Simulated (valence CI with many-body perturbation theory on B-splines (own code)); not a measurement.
Mt85+: E2, M1 decay

Method: relativistic CI+MBPT: six valence electrons over a frozen Dirac-Fock core [Ar], a basis of 7 s, 7 p, 8 d, 6 f, 4 g, 1 h functions for each j, with the one-electron correlation potential Σ1, the two-electron term Σ2, the three-electron term Σ3, Breit, model QED; selected CI, second order for the rest, scaled by the run's own slope (own B-spline code, finite nucleus).

The last digits are not significant, and no measured levels were compared; by estimate large intervals hold to a few tenths of a per cent, small ones and those within an open d or f shell to about a per cent. Among the levels kept, up to 420 cm⁻¹ of a level comes from second order outside the variational space, and about a tenth of that is noise between levels of different J, which matters for small intervals. The list stops below the first excitations out of the core. Only levels of the ground parity were solved; by the run's estimate the other parity begins above the list, which can be wrong where configurations are misplaced.

Lines 1 to 9 of 9 in falling wavelength, among levels below 32.463 Ry, chosen from the decays that carry over 1 % of a level's rate. Wavelengths and rates use the calculated energies. Electric multipoles are in the length gauge with retardation, E1 and E2 with the static RPA response of the core. M1 uses the relativistic operator with retardation. S is in atomic units (e²a₀⁴ for E2 and M2, e²a₀⁶ for E3), for M1 in squared Bohr magnetons. Weak lines are less certain than strong ones. Lines between different terms over intervals too small for the method are left out, as are lines whose strength nearly cancels. The highest levels of a list are the least certain.

Levels are named by their leading jj configuration (3d3/2^4 stands for four electrons in 3d with j = 3/2), which in mixed levels can hold well under half, so a name can repeat and another be missing.

```csv
λ vac (Å),Upper,Lower,Type,A (s⁻¹),S (a.u.)
809.5,(3d3/2^4 3d5/2^2) J=2,(3d3/2^4 3d5/2^2) J=4,E2,1.20e-01,1.86e-04
344.5,(3d3/2^4 3d5/2^2) J=0,(3d3/2^4 3d5/2^2) J=2,E2,3.39e+01,1.47e-04
32.38,(3d3/2^3 3d5/2^3) J=1,(3d3/2^4 3d5/2^2) J=0,M1,1.61e+08,6.08e-01
30.28,(3d3/2^3 3d5/2^3) J=3,(3d3/2^4 3d5/2^2) J=2,M1,2.56e+08,1.85e+00
29.59,(3d3/2^3 3d5/2^3) J=1,(3d3/2^4 3d5/2^2) J=2,M1,9.60e+08,2.77e+00
29.28,(3d3/2^3 3d5/2^3) J=4,(3d3/2^4 3d5/2^2) J=4,M1,8.14e+08,6.82e+00
29.19,(3d3/2^3 3d5/2^3) J=3,(3d3/2^4 3d5/2^2) J=4,M1,7.02e+08,4.53e+00
28.71,(3d3/2^3 3d5/2^3) J=6,(3d3/2^4 3d5/2^2) J=4,E2,7.20e+04,1.63e-05
28.58,(3d3/2^3 3d5/2^3) J=5,(3d3/2^4 3d5/2^2) J=4,M1,1.71e+08,1.62e+00
```

Time and hardware: the calculation behind this needed 2.7 min of wall time on one thread of Intel Xeon at 2.3 GHz. The host was shared with other jobs, which can slow a run.
